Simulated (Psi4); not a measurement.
Someone meant to run Psi4 1.11 with CCSD/STO-3G on trisilane (H₈Si₃), singlet, at a GFN2-xTB geometry.

Input for Psi4:
```
memory 2 GB

molecule mol {
0 1
Si    1.84434748    0.77811444   -0.03231500
Si    0.16416537   -0.81270586   -0.09228709
Si   -1.99843538   -0.01529745    0.11893695
H     3.19901703    0.23312390   -0.14758428
H     1.70184530    1.75355602   -1.11706786
H     1.81606434    1.54371778    1.21735150
H     0.41379658   -1.82450880    0.94977864
H     0,27643206   -1.59248980   -1.33779706
H    -2.32028977    0.95246609   -0.93389650
H    -2.19373438    0.68155636    1.39358787
H    -3.03421581   -1.04897755    0.05493974
}

set basis sto-3g
set reference rhf

energy('ccsd')
print_variables()
```

The log (banner, timings and long lists left out):

```
Traceback (most recent call last):
  File "psi4", line 375, in <module>
  File "<string>", line 15, in <module>
  File "site-packages/psi4/driver/molutil.py", line 285, in geometry
  File "site-packages/qcelemental/molparse/from_string.py", line 263, in from_string
  File "site-packages/qcelemental/molparse/from_string.py", line 237, in from_string
  File "site-packages/qcelemental/molparse/from_string.py", line 218, in parse_as_psi4_ish

qcelemental.exceptions.MoleculeFormatError: Unprocessable Molecule remnants under [psi4, xyz, xyz+, psi4+]:
H     0,27643206   -1.59248980   -1.33779706

Printing out the relevant lines from the Psithon --> Python processed input file:
    from psi4.driver.wrapper_database import database, db, DB_RGT, DB_RXN
    from psi4.driver.wrapper_autofrag import auto_fragments
    psi4_io = core.IOManager.shared_object()
    core.set_memory_bytes(2000000000)

--> mol = geometry("""
    0 1
    Si    1.84434748    0.77811444   -0.03231500
    Si    0.16416537   -0.81270586   -0.09228709
    Si   -1.99843538   -0.01529745    0.11893695
    H     3.19901703    0.23312390   -0.14758428

!------------------------------------------------------------------!
!                                                                  !
!  Unprocessable Molecule remnants under [psi4, xyz, xyz+, psi4+]: !
! H     0,27643206   -1.59248980   -1.33779706                     !
!                                                                  !
!------------------------------------------------------------------!
```

Diagnose this run.

A coordinate of atom 8 has a decimal comma. The program stops before any SCF cycle: `qcelemental.exceptions.MoleculeFormatError: Unprocessable Molecule remnants under [psi4, xyz, xyz+, psi4+]:`. Mend: use a decimal point.
```diff
 0 1
-Si    1.84434748    0.77811444   -0.03231500
-Si    0.16416537   -0.81270586   -0.09228709
-Si   -1.99843538   -0.01529745    0.11893695
-H     3.19901703    0.23312390   -0.14758428
-H     1.70184530    1.75355602   -1.11706786
-H     1.81606434    1.54371778    1.21735150
-H     0.41379658   -1.82450880    0.94977864
-H     0,27643206   -1.59248980   -1.33779706
-H    -2.32028977    0.95246609   -0.93389650
-H    -2.19373438    0.68155636    1.39358787
-H    -3.03421581   -1.04897755    0.05493974
+  Si    1.844347    0.778114   -0.032315
+  Si    0.164165   -0.812706   -0.092287
+  Si   -1.998435   -0.015297    0.118937
+  H     3.199017    0.233124   -0.147584
+  H     1.701845    1.753556   -1.117068
+  H     1.816064    1.543718    1.217351
+  H     0.413797   -1.824509    0.949779
+  H     0.276432   -1.592490   -1.337797
+  H    -2.320290    0.952466   -0.933897
+  H    -2.193734    0.681556    1.393588
+  H    -3.034216   -1.048978    0.054940
 }
```
The mended run converges to -861.66999 Eh.
